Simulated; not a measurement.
Two isomers of C2H7FSi: A = `FCC[SiH3]`, B = `CC[SiH2]F`.

Program: an electronic-structure code. Geometries: PBE0-D4/def2-TZVP. ΔE: electronic, gas phase. CBS: MP2 limit from def2 TZ/QZ plus the TZ coupled-cluster correction, frozen cores. This one scheme is used for every species. DFT in def2-TZVPP. B3LYP here is the variant with VWN-RPA as its local correlation; programs differ in this. One conformer a species, not always the lowest.

Q: Which isomer does CCSD(T)/CBS put lower? Give the gap. (Best estimate.)

A: the program gave: B, by 52.0 kcal/mol.

Q: Give E(B) − E(A) in kcal/mol with B3LYP, PBE0-D4, B2PLYP, LDA (SPW92), CCSD/def2-TZVPP, B3LYP-D4, CCSD(T)/def2-TZVPP. (An estimate is asked.)

A: Computed: B3LYP -50.0, PBE0-D4 -49.1, B2PLYP -51.3, LDA (SPW92) -47.4, CCSD/def2-TZVPP -51.1, B3LYP-D4 -50.0, CCSD(T)/def2-TZVPP -50.8. None reverses the order clearly.

Q: Does the order hold for the free energy at 298.15 K (harmonic terms from PBE0-D4)? (Estimate.)

A: the program gave: Yes: G(B) − G(A) = -50.6 kcal/mol, for one conformer each.

Largest T1 diagnostic: 0.011.

Leaving LDA and LC-ωPBE aside and taking each functional with its dispersion term where it has one, the values, not all of them listed here, spread over 3.8 kcal/mol, from PBE-QIDH to revPBE-D4. From PBE to PBE0 (25 % exact exchange), in def2-TZVPP and without D4, E(B) − E(A) moves by −1.4 kcal/mol.

Wall-clock times of runs on species here (11 atoms): revPBE-D4/def2-TZVPP single point (2 runs), 2.1 to 3.2 s each on 2 threads; CCSD(T)/def2-TZVPP single point (2 runs), 7.5 s to 9.1 min each on 2 threads, plus one NVIDIA H100 GPU for one of the runs. They ran on AMD EPYC 7R13 or Arm Neoverse V1. The hosts and some GPUs were shared with other jobs. The program was a development build.
